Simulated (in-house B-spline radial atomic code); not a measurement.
What moves the levels of Rf+ ([Rn] 5f14 6d1 7s2)? Level of theory: Dirac-Hartree-Fock, average of configuration, Fermi nucleus of rms radius 5.95324 fm; calculated with a radial B-spline atomic code at the basis-set limit.

Baseline run (computed): total energy -38692.5203 hartree, 1s1/2 at -5809.303 hartree, 6d5/2 at -13.114 eV with <r> = 2.467 bohr.

Scaling the speed of light c (a factor of 100 is close to the non-relativistic limit):

| c/c0 | ΔE (hartree) | 6d5/2 level (eV) | 6d5/2 <r> (bohr) |
| --- | --- | --- | --- |
| 0.95 | -724.17 | -12.6504 | 2.51 |
| 0.98 | -266.81 | -12.9379 | 2.483 |
| 1.02 | 241.4 | -13.28 | 2.452 |
| 1.5 | 2789.1 | -15.3906 | 2.297 |
| 100 | 4358.1 | -17.0547 | 2.205 |

Changing the nucleus:

| nucleus | ΔE (eV) |
| --- | --- |
| Gaussian nucleus of rms radius 5.95324 fm | -19.2 |
| uniform spherical nucleus of rms radius 5.95324 fm | 3.66 |
| Gaussian nucleus of rms radius 0.01 fm | -1780 |
| Fermi nucleus of rms radius 5.8342 fm | -45.4 |
| Fermi nucleus of rms radius 6.0723 fm | 45.6 |

A larger nucleus binds the electrons less, roughly as the density at the nucleus times the change of the nuclear <r²>. At equal rms radius the shape enters only through higher moments. A radius of 0.01 fm is nearly a point.

The nuclear charge is raised by 0.1. What does the Hellmann-Feynman theorem predict for the energy, and what is found?

dE/dZ ≈ -Σ<1/r>, which is -995.711 at the start and -997.646 at the end; their mean times 0.1 is -99.668 hartree, and the two runs differ by -99.625 hartree. The gap comes from the finite nucleus, inside which the potential is weaker than 1/r.

Cost: 12 timed runs behind this needed 1.4 to 4.6 s of wall time each (median 2.3 s), on one thread (processor not recorded).
